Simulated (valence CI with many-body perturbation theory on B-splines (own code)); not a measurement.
## Lv85+: fill in the table

Level of theory: configuration interaction combined with many-body perturbation theory (CI+MBPT): three valence electrons over a frozen Dirac-Fock core [Ar] 3d10, radial functions for each j: 11 s, 11 p, 10 d, 8 f, 5 g, 2 h, with the one-electron correlation potential Σ1 (screened to all orders), the two-electron term Σ2, the three-electron term Σ3, Breit, model QED; selected single and double excitations, second order for the rest, scaled by the run's own slope (own B-spline code, finite nucleus).

The last digits are not significant, and no measured levels were compared; by estimate large intervals hold to a few tenths of a per cent, small ones and those within an open d or f shell to about a per cent. The list stops below the first excitations out of the core. The start configuration was taken from a lighter ion of the sequence.

```csv
Level,E (Ry)
(4s^2 4p1/2) J=1/2,0.00
(4s 4p1/2^2) J=1/2,16.15
(4s^2 4p3/2) J=3/2,?
(4s 4p1/2 4p3/2) J=3/2 [a],?
(4s 4p1/2 4p3/2) J=5/2,103.18
(4s 4p1/2 4p3/2) J=3/2 [b],104.66
(4s 4p1/2 4p3/2) J=1/2,104.89
(4s^2 4d3/2) J=3/2,111.75
(4p1/2^2 4p3/2) J=3/2,?
(4s 4p1/2 4d3/2) J=3/2 [a],124.60
(4s 4p1/2 4d3/2) J=5/2,125.86
(4s^2 4d5/2) J=5/2,126.61
(4s 4p1/2 4d3/2) J=1/2,127.65
(4s 4p1/2 4d3/2) J=3/2 [b],?
(4s 4p1/2 4d5/2) J=5/2 [a],?
(4s 4p1/2 4d5/2) J=7/2,141.85
(4s 4p1/2 4d5/2) J=5/2 [b],?
(4s 4p1/2 4d5/2) J=3/2,142.81
(4p1/2^2 4d3/2) J=3/2,143.05
(4s^2 4f5/2) J=5/2,150.21
```

Levels are named by their leading jj configuration (3d3/2^4 stands for four electrons in 3d with j = 3/2), which in mixed levels can hold well under half, so a name can repeat and another be missing. Letters in brackets count levels of one name in rising energy.

Question: The levels stand in rising order. What does the calculation give for the missing energies?

Answer: (4s^2 4p3/2) J=3/2 87.86; (4s 4p1/2 4p3/2) J=3/2 [a] 101.92; (4p1/2^2 4p3/2) J=3/2 120.77; (4s 4p1/2 4d3/2) J=3/2 [b] 128.03; (4s 4p1/2 4d5/2) J=5/2 [a] 140.80; (4s 4p1/2 4d5/2) J=5/2 [b] 142.62.

The calculation behind this took 1.9 min of wall time on one thread of Arm Neoverse N1. The host was shared with other jobs.
